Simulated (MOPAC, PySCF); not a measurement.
C4H4BFO, SMILES `Bc1ccoc1F`, neutral singlet in the gas phase. 

Z-matrix (Å, degrees):
```
C
C 1 1.3822
F 2 1.3043 1 131.07
O 2 1.3239 3 115.06 1 180.00
C 4 1.3875 2 106.33 3 179.99
C 5 1.3550 4 109.58 2 0.01
H 5 1.0854 6 135.15 1 179.99
H 6 1.0880 5 126.47 7 0.00
B 1 1.5199 2 126.87 3 0.05
H 9 1.2056 1 120.25 2 -0.01
H 9 1.2064 10 119.67 1 -179.94
```
Charge 0, multiplicity 1.

All levels are single points at this geometry (B3LYP-D3(BJ)/def2-SVP); Pople sets use spherical d functions. Orbital energies aren't observables, and empty levels follow the basis.

```tsv
level	HOMO (eV)	LUMO (eV)	gap (eV)	dipole (D)	vertical IE, Delta-SCF (eV)
B3LYP-D3(BJ)/def2-TZVP in PySCF	-6.91	-1.94	4.96	1.98	9.15
M06-2X/def2-TZVP in PySCF	-8.21	-0.84	7.37	1.88	9.29
B3LYP/6-311+G** in PySCF	-6.98	-2.02	4.97	2.01	–
BP86/6-31G* in PySCF	-5.85	-2.35	3.50	2.04	–
M06-2X/6-31G* in PySCF	-7.96	-0.43	7.53	1.87	–
PBE/6-31G* in PySCF	-5.75	-2.26	3.49	2.04	8.90
HF/STO-3G in PySCF	-7.20	5.69	12.89	1.28	–
PM3 in MOPAC	-9.95	-0.65	9.30	2.21	–
PM7 in MOPAC	-9.82	-0.92	8.91	1.49	–
```
